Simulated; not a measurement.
Geometry optimisation, RKS BHLYP-D4/def2-SVP.

input.yaml

```yaml
crystal:
  periodic: [false, false, false]
  atoms:
    - { symbol: In, position_ang: [0.211732, 0.168167, 0.203662] }
    - { symbol: C, position_ang: [-0.031463, 0.11787, 2.360972] }
    - { symbol: H, position_ang: [-1.001102, -0.307823, 2.613169] }
    - { symbol: H, position_ang: [0.772637, -0.475246, 2.79601] }
    - { symbol: H, position_ang: [0.029758, 1.124915, 2.78116] }
    - { symbol: C, position_ang: [1.91445, 0.098045, -1.109856] }
    - { symbol: H, position_ang: [2.094109, -0.949414, -1.36662] }
    - { symbol: H, position_ang: [1.72173, 0.653972, -2.029326] }
    - { symbol: H, position_ang: [2.808633, 0.494797, -0.623428] }
    - { symbol: Cl, position_ang: [-1.878311, 0.255568, -0.929773] }
    - { symbol: H, position_ang: [-0.400413, -2.585813, 1.129278] }
    - { symbol: H, position_ang: [-0.31276, -2.062439, 1.608551] }
basis:
  gaussian: { orbitals: def2-SVP }
hamiltonian:
  xc: { name: BHLYP }
  dispersion: d4
relax:
  f_tol: 0.03
  max_steps: 50
output:
  orbitals: {}
```

Launched with:

```bash
$ dft run input.yaml --threads 4 --pin off --max-ram 5120MiB --backend cpu --events-out ev --progress --plain --runs-dir out
```

Where does it end, and by what steps?

The forces met the threshold. The force dipped under the threshold on the way, but the program's further checks kept it going. After 19 steps the energy has fallen by 0.181 eV; H12 moved furthest, 1.08 Å.

| step | energy less start (eV) | largest force component (eV/Å) | accepted |
| --- | --- | --- | --- |
| 0 | 0.0000 | 1.261 | yes |
| 1 | -0.1052 | 0.160 | yes |
| 2 | -0.1284 | 0.517 | yes |
| 3 | -0.1425 | 0.187 | yes |
| 4 | -0.1507 | 0.071 | yes |
| 5 | -0.1564 | 0.305 | yes |
| 6 | -0.1610 | 0.329 | yes |
| 7 | -0.1649 | 0.169 | yes |
| 8 | -0.1663 | 0.029 | yes |
| 9 | -0.1673 | 0.024 | yes |
| 10 | -0.1123 | 1.379 | no |
| 11 | -0.1689 | 0.135 | yes |
| 12 | -0.1665 | 0.550 | no |
| 13 | -0.1708 | 0.088 | yes |
| 14 | -0.1725 | 0.170 | yes |
| 15 | -0.1732 | 0.336 | yes |
| 16 | -0.1768 | 0.293 | yes |
| 17 | -0.1795 | 0.129 | yes |
| 18 | -0.1800 | 0.096 | yes |
| 19 | -0.1808 | 0.018 | yes |

```xyz
12
Properties=species:S:1:pos:R:3
In 0.236 0.117 0.410
C -0.022 0.455 2.516
H -0.930 -0.050 2.849
H 0.833 0.089 3.087
H -0.132 1.527 2.698
C 1.868 -0.056 -0.979
H 1.874 -1.070 -1.387
H 1.716 0.644 -1.803
H 2.828 0.145 -0.502
Cl -1.866 -0.054 -0.721
H -0.554 -2.521 0.445
H 0.079 -2.694 0.819
```

Whether the end is a true minimum wasn't checked by a vibrational analysis.

Run time: 41 s on 4 threads of Arm Neoverse V1, on a shared host, peak memory 0.28 GiB.
